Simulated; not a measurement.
An input meant for cis-V(PH3)2F4 (VP2H6F4) (charge 0, doublet).

A further run on cis-V(PH3)2F4 (VP₂H₆F₄).

```yaml
crystal:
  periodic: [false, false, false]
  atoms:
    - {symbol: F, position_ang: [-0.718302, -0.087171, -2.593343]}
    - {symbol: F, position_ang: [-2.584438, 0.145613, -0.740759]}
    - {symbol: F, position_ang: [-0.387668, 1.679481, -0.593894]}
    - {symbol: F, position_ang: [-0.617985, -1.659323, -0.420895]}
    - {symbol: P, position_ang: [-1.057030, 0.132005, 1.903231]}
    - {symbol: P, position_ang: [1.910000, -0.146991, -1.042094]}
    - {symbol: V, position_ang: [-0.845155, 0.015921, -0.853252]}
    - {symbol: H, position_ang: [0.014194, -0.038002, 2.824839]}
    - {symbol: H, position_ang: [-1.932574, -0.823247, 2.484241]}
    - {symbol: H, position_ang: [-1.617687, 1.290099, 2.505006]}
    - {symbol: H, position_ang: [2.493203, -1.302535, -1.626756]}
    - {symbol: H, position_ang: [2.824644, -0.023486, 0.041257]}
    - {symbol: H, position_ang: [2.518789, 0.817646, -1.887591]}
basis:
  gaussian: {orbitals: cc-pVDZ, fitting: {mean_field: cc-pVTZ-jkfit}}
magnetization: {spin_polarized: true, initial_magnetization: 1}
hamiltonian: {xc: {name: wB97X}}
scf: {omitted_lower_state_checks: [starts]}
output: {forces: true}
```

```sh
$ dft run in.yaml --threads 4 --pin off --events-out ev --progress --plain --max-ram 4787MiB
```

It prints (some lines left out):

```
Functional definition: wB97X
Error: [file] the basis set cc-pVTZ-JKFIT has no functions for V
```

Time and hardware: the calculation behind this (13 atoms in its input) lasted 0.1 s of wall time on 4 threads of Arm Neoverse V1. The host was shared, so the time is rough. The program was a development build.
